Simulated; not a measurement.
Consider the substitution at a C–Si bond: `C[SiH](Cl)CN` + `NC=[Se]` → `CNC=[Se]` + `NC[SiH2]Cl`.

Calculated with an electronic-structure code (gas phase, PBE0-D4/def2-TZVP geometries, no zero-point term in ΔE). CCSD(T)/CBS adds triple-zeta CCSD(T) − MP2 to the extrapolated MP2 energy (def2 sets, frozen cores). DFT in def2-TZVPP. B3LYP here is the variant with VWN-RPA as its local correlation; programs differ in this. For Se outer-core shells are correlated without core-valence functions, which leaves a few kJ/mol of doubt a bond. Scalar relativity is left out up to krypton. One conformer a species, not always the lowest.

```json
{"level": "r2SCAN-D4", "ΔE (kJ/mol)": "68.1", "difference from CCSD(T)/CBS": "4.4"}
{"level": "B3LYP-D4", "ΔE (kJ/mol)": "63.1", "difference from CCSD(T)/CBS": "-0.6"}
{"level": "PBE", "ΔE (kJ/mol)": "63.9", "difference from CCSD(T)/CBS": "0.2"}
{"level": "PBE0", "ΔE (kJ/mol)": "64.7", "difference from CCSD(T)/CBS": "1.0"}
{"level": "HF/def2-TZVPP", "ΔE (kJ/mol)": "60.2", "difference from CCSD(T)/CBS": "-3.5"}
{"level": "SCS-MP2/def2-TZVPP", "ΔE (kJ/mol)": "59.6", "difference from CCSD(T)/CBS": "-4.1"}
{"level": "CCSD/def2-TZVPP", "ΔE (kJ/mol)": "62.4", "difference from CCSD(T)/CBS": "-1.3"}
{"level": "MP2/def2-QZVPP", "ΔE (kJ/mol)": "64.0", "difference from CCSD(T)/CBS": "0.3"}
{"level": "SCS-MP2/def2-QZVPP", "ΔE (kJ/mol)": "60.5", "difference from CCSD(T)/CBS": "-3.2"}
{"level": "MP2/CBS(def2)", "ΔE (kJ/mol)": "64.8", "difference from CCSD(T)/CBS": "1.1"}
{"level": "CCSD(T)/CBS", "ΔE (kJ/mol)": "63.7", "difference from CCSD(T)/CBS": "0"}
```

Largest T1 diagnostic among the species: 0.017.

CCSD(T)/CBS has its own doubt, a few kJ/mol and more with outer-core shells, so smaller differences from it don't rank the levels.

Wall times of runs on species here (6 to 13 atoms): PBE0-D4/def2-TZVPP single point (4 runs), 2.1 to 3.3 s each on 2 to 4 threads; r2SCAN-D4/def2-TZVPP single point (4 runs), 3.1 to 5 s each on 2 to 4 threads; PBE0-D4/def2-TZVP relaxation (4 runs), 14 to 26 s each on 2 to 4 threads; PBE0-D4/def2-TZVP vibrational analysis (2 runs), 59 s to 2 min each on 2 threads. They ran on various Arm Neoverse and Intel Xeon processors. The hosts were shared, and the program was a development build.
